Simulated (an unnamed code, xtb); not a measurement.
Molecule: SrCl, charge 0, multiplicity 2. SMILES: [Cl][Sr]

Atoms: Sr1, Cl2. Bonds: Sr1-Cl2.

Optimised bond lengths (Å) and angles (degrees) at several levels: GFN-FF with xtb; GFN1-xTB with xtb; HF/def2-TZVP with the unnamed code.

```csv
coordinate,GFN-FF,GFN1-xTB,HF/def2-TZVP
Sr1-Cl2,2.556,2.650,2.653
```
